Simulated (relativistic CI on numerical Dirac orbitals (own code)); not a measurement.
## Energy levels of Cm¹⁹⁺

Method of calculation: Dirac-Coulomb-Breit CI, orbitals from a KLI potential per configuration, a model potential for QED, unscaled Slater integrals (own radial code, finite nucleus).

Configurations in the expansion (outside the closed core [Kr] 4d10): 4f14 5s2 5p6 5d9, 4f14 5s2 5p6 5d8 5f, 4f14 5s2 5p5 5d10, 4f14 5s2 5p6 5d8 6s, 4f14 5s2 5p6 5d8 5g, 4f14 5s 5p6 5d10, 4f14 5s2 5p6 5d8 6p, 4f14 5s2 5p5 5d9 5f, 4f14 5s2 5p6 5d7 5f 6s, 4f14 5s2 5p6 5d7 6s 6p, 4f14 5s2 5p6 5d8 6d, 4f14 5s2 5p5 5d9 5g, 4f14 5s 5p6 5d9 5f, 4f14 5s2 5p5 5d9 6s, 4f14 5s2 5p6 5d8 7s, 4f14 5s2 5p6 5d8 6f, 4f14 5s2 5p6 5d8 7p, 4f14 5s2 5p6 5d7 5f 5g, 4f14 5s2 5p6 5d8 7f, 4f14 5s2 5p6 5d8 8p, 4f14 5s2 5p5 5d9 6d, 4f13 5s2 5p6 5d10, 4f14 5s2 5p5 5d9 7s, 4f14 5s 5p6 5d9 6p, 4f14 5s2 5p6 5d7 6s2, 4f14 5s2 5p6 5d6 5f 6s2, 4f14 5s2 5p6 5d6 5g 6s2, 4f14 5s2 5p6 5d6 6s2 6p. Double excitations out of closed p, d and f shells are left out; levels of such configurations are missing from the list, as are those of other unlisted configurations, and high levels can miss mixing partners.

The lowest level is 4f14 5s2 5p6 5d9 2D_5/2, with 100 % of that term; Hund's rules for 4f14 5s2 5p6 5d9 give 2D with J = 5/2, in agreement.

```
No.        Configuration  Term     J  E (cm⁻¹)    %          Next component (%)        jj configuration (%)
  1     4f14 5s2 5p6 5d9    2D   5/2         0  100                                           5d5/2^5 (100)
  2     4f14 5s2 5p6 5d9    2D   3/2    101820  100                                   5d3/2^3 5d5/2^6 (100)
  3  4f14 5s2 5p6 5d8 6s    4F   9/2    886206   89                       11 2G             5d5/2^4 6s (98)
  4  4f14 5s2 5p6 5d8 6s    2F   7/2    899352   57                       30 4F             5d5/2^4 6s (98)
  5  4f14 5s2 5p6 5d8 6s    2D   5/2    907083   46                       45 4P            5d5/2^4 6s (100)
  6  4f14 5s2 5p6 5d8 6s    2D   3/2    912896   52                       28 2P             5d5/2^4 6s (98)
  7  4f14 5s2 5p6 5d8 6s    4P   1/2    946435   44                       43 2S             5d5/2^4 6s (96)
  8    4f14 5s2 5p5 5d10   2P°   3/2    974006   64  25 4f14 5s2 5p6 5d8 5f 2P°                5p3/2^3 (64)
  9  4f14 5s2 5p6 5d8 6s    4F   7/2    987347   69                       29 2F     5d3/2^3 5d5/2^5 6s (99)
 10  4f14 5s2 5p6 5d8 6s    4F   5/2    988746   73                       21 2F     5d3/2^3 5d5/2^5 6s (99)
 11  4f14 5s2 5p6 5d8 5f   4F°   5/2    999360   29                      29 4D°          5d5/2^4 5f5/2 (98)
 12  4f14 5s2 5p6 5d8 5f   4F°   7/2   1004024   50                      20 4D°          5d5/2^4 5f5/2 (84)
 13  4f14 5s2 5p6 5d8 6s    4P   3/2   1005245   66                       21 4F     5d3/2^3 5d5/2^5 6s (98)
 14  4f14 5s2 5p6 5d8 6s    4P   5/2   1006821   43                       37 2F    5d3/2^3 5d5/2^5 6s (100)
 15  4f14 5s2 5p6 5d8 5f   4D°   3/2   1009821   28                      23 4P°          5d5/2^4 5f5/2 (74)
 16  4f14 5s2 5p6 5d8 6s    2P   3/2   1016499   57                       25 4P     5d3/2^3 5d5/2^5 6s (97)
 17  4f14 5s2 5p6 5d8 5f   4F°   9/2   1016923   46                      32 4G°          5d5/2^4 5f5/2 (63)
 18  4f14 5s2 5p6 5d8 6s    2G   9/2   1018461   89                       11 4F     5d3/2^3 5d5/2^5 6s (98)
 19  4f14 5s2 5p6 5d8 5f   2F°   5/2   1018737   38                      20 4D°          5d5/2^4 5f5/2 (81)
 20  4f14 5s2 5p6 5d8 5f   4I°  13/2   1019749   38                      36 2I°          5d5/2^4 5f5/2 (97)
 21  4f14 5s2 5p6 5d8 6s    2G   7/2   1021026   86                       13 2F     5d3/2^3 5d5/2^5 6s (99)
 22  4f14 5s2 5p6 5d8 6s    2P   1/2   1022352   69                       29 4P     5d3/2^3 5d5/2^5 6s (99)
 23  4f14 5s2 5p6 5d8 5f   4H°  11/2   1025781   43                      26 4G°          5d5/2^4 5f5/2 (84)
 24  4f14 5s2 5p6 5d8 5f   4I°  15/2   1028269   86                      13 2K°          5d5/2^4 5f7/2 (99)
 25  4f14 5s2 5p6 5d8 5f   2P°   1/2   1028815   46                      27 2S°          5d5/2^4 5f7/2 (98)
 26  4f14 5s2 5p6 5d8 5f   4D°   7/2   1031180   37                      21 4F°          5d5/2^4 5f5/2 (56)
 27  4f14 5s2 5p6 5d8 5f   2G°   9/2   1034888   49                      20 2H°          5d5/2^4 5f7/2 (63)
 28  4f14 5s2 5p6 5d8 5f   2D°   3/2   1035527   47                      18 4F°          5d5/2^4 5f5/2 (82)
 29  4f14 5s2 5p6 5d8 5f   4H°  13/2   1036510   67                      29 2I°          5d5/2^4 5f7/2 (96)
 30  4f14 5s2 5p6 5d8 5f   2H°   9/2   1046513   28                      24 2G°          5d5/2^4 5f5/2 (86)
 31  4f14 5s2 5p6 5d8 5f   2G°   7/2   1048916   38                      36 2F°          5d5/2^4 5f7/2 (57)
 32  4f14 5s2 5p6 5d8 5f   2P°   1/2   1050004   49                      44 4D°          5d5/2^4 5f5/2 (97)
 33  4f14 5s2 5p6 5d8 5f   2H°  11/2   1050269   45                      38 4G°          5d5/2^4 5f7/2 (84)
 34  4f14 5s2 5p6 5d8 5f   2D°   5/2   1063202   31                      27 2F°          5d5/2^4 5f7/2 (70)
 35  4f14 5s2 5p6 5d8 5f   2G°   9/2   1064564   41                      31 4F°          5d5/2^4 5f7/2 (87)
 36  4f14 5s2 5p6 5d8 5f   2P°   3/2   1071533   24                      19 4P°          5d5/2^4 5f7/2 (43)
 37  4f14 5s2 5p6 5d8 5f   4G°  11/2   1072930   47                      41 2H°          5d5/2^4 5f7/2 (96)
 38  4f14 5s2 5p6 5d8 5f   2P°   3/2   1079928   33                      28 2D°          5d5/2^4 5f7/2 (89)
 39  4f14 5s2 5p6 5d8 5f   4G°   7/2   1083024   42                      22 2G°  5d3/2^3 5d5/2^5 5f5/2 (43)
 40  4f14 5s2 5p6 5d8 5f   2F°   5/2   1086164   24                      19 4P°          5d5/2^4 5f5/2 (42)
 41  4f14 5s2 5p6 5d8 5f   4G°   5/2   1088291   29                      26 2F°          5d5/2^4 5f5/2 (43)
 42  4f14 5s2 5p6 5d8 5f   4F°   3/2   1093259   77                      15 2D°  5d3/2^3 5d5/2^5 5f5/2 (90)
 43  4f14 5s2 5p6 5d8 6s    4F   3/2   1097553   51                       38 2D     5d3/2^2 5d5/2^6 6s (97)
 44  4f14 5s2 5p6 5d8 6s    2F   5/2   1102614   39                       33 2D     5d3/2^2 5d5/2^6 6s (99)
 45  4f14 5s2 5p6 5d8 5f   4D°   1/2   1103019   48                      25 4P°  5d3/2^3 5d5/2^5 5f5/2 (92)
 46  4f14 5s2 5p6 5d8 5f   2F°   7/2   1104935   38                      29 4D°          5d5/2^4 5f7/2 (92)
 47  4f14 5s2 5p6 5d8 5f   4F°   5/2   1106888   39                      23 2F°  5d3/2^3 5d5/2^5 5f5/2 (82)
 48  4f14 5s2 5p6 5d8 5f   4D°   3/2   1114424   44                      27 2P°  5d3/2^3 5d5/2^5 5f5/2 (85)
 49  4f14 5s2 5p6 5d8 5f   4I°  11/2   1116137   61                      22 2I°  5d3/2^3 5d5/2^5 5f5/2 (93)
 50  4f14 5s2 5p6 5d8 5f   2G°   9/2   1116325   39                      33 4H°  5d3/2^3 5d5/2^5 5f5/2 (76)
 51  4f14 5s2 5p6 5d8 6p   4D°   7/2   1119852   16  15 4f14 5s2 5p6 5d8 5f 2G°  5d3/2^3 5d5/2^5 5f5/2 (52)
 52  4f14 5s2 5p6 5d8 6p   4D°   7/2   1121008   30                      14 2F°          5d5/2^4 6p1/2 (59)
 53  4f14 5s2 5p6 5d8 5f   4P°   1/2   1123435   48                      33 4D°  5d3/2^3 5d5/2^5 5f7/2 (80)
 54  4f14 5s2 5p6 5d8 5f   4F°   9/2   1126030   31                      24 4G°  5d3/2^3 5d5/2^5 5f7/2 (67)
 55  4f14 5s2 5p6 5d8 6p   2G°   9/2   1126992   36                      25 4G°          5d5/2^4 6p1/2 (85)
 56  4f14 5s2 5p6 5d8 5f   2K°  13/2   1127822   49                      44 4I°  5d3/2^3 5d5/2^5 5f5/2 (53)
 57  4f14 5s2 5p6 5d8 5f   2D°   5/2   1132285   55                      22 4F°  5d3/2^3 5d5/2^5 5f5/2 (76)
 58  4f14 5s2 5p6 5d8 5f   2G°   7/2   1132867   32                      23 4F°  5d3/2^3 5d5/2^5 5f7/2 (81)
 59  4f14 5s2 5p6 5d8 5f   2I°  13/2   1133398   41                      32 2K°  5d3/2^3 5d5/2^5 5f7/2 (55)
 60  4f14 5s2 5p6 5d8 5f   2D°   3/2   1134543   25                      20 2P°  5d3/2^3 5d5/2^5 5f7/2 (66)
 61  4f14 5s2 5p6 5d8 5f   4G°   9/2   1134711   27                      26 2G°  5d3/2^3 5d5/2^5 5f5/2 (86)
 62  4f14 5s2 5p6 5d8 5f   4H°  11/2   1138742   45                      27 2H°  5d3/2^3 5d5/2^5 5f7/2 (93)
 63  4f14 5s2 5p6 5d8 5f   4D°   1/2   1139292   35                      34 2S°  5d3/2^3 5d5/2^5 5f5/2 (69)
 64  4f14 5s2 5p6 5d8 5f   2F°   5/2   1140732   27                      19 4P°  5d3/2^3 5d5/2^5 5f7/2 (63)
 65  4f14 5s2 5p6 5d8 5f   2F°   7/2   1141029   74                       8 4H°  5d3/2^3 5d5/2^5 5f5/2 (55)
 66  4f14 5s2 5p6 5d8 6p   2D°   3/2   1141691   20                      18 2P°          5d5/2^4 6p1/2 (63)
 67  4f14 5s2 5p6 5d8 6p   2F°   5/2   1142505   27                      19 2D°          5d5/2^4 6p1/2 (67)
 68  4f14 5s2 5p6 5d8 5f   2K°  15/2   1146850   86                      13 4I°  5d3/2^3 5d5/2^5 5f7/2 (99)
 69  4f14 5s2 5p6 5d8 5f   4D°   3/2   1148428   40                      24 4F°  5d3/2^3 5d5/2^5 5f5/2 (56)
 70  4f14 5s2 5p6 5d8 6s    2S   1/2   1149886   56                       26 4P     5d3/2^2 5d5/2^6 6s (97)
```

Energies count from the lowest computed level; ° marks odd parity. Filled j subshells are mostly left out of the jj labels.

The mean weight of the leading LS term, summed over parents, in these 70 levels is 48 %, and that of the leading jj configuration (from the same eigenvectors) 81 %, so jj coupling describes them better and the LS labels are nominal.

At this charge energies of transitions that change n are usually good to better than 1 %, and those within a shell (Δn = 0) to a few per cent.

LS names give the leading component of a level, which can be under half, so a name can repeat, a term be missing and a line seem to break the LS rules.

Time and hardware: the run behind this took 15 s (wall time) on one thread of Intel Xeon Platinum 8375C (Ice Lake). The host was shared with other jobs, which can slow a run.
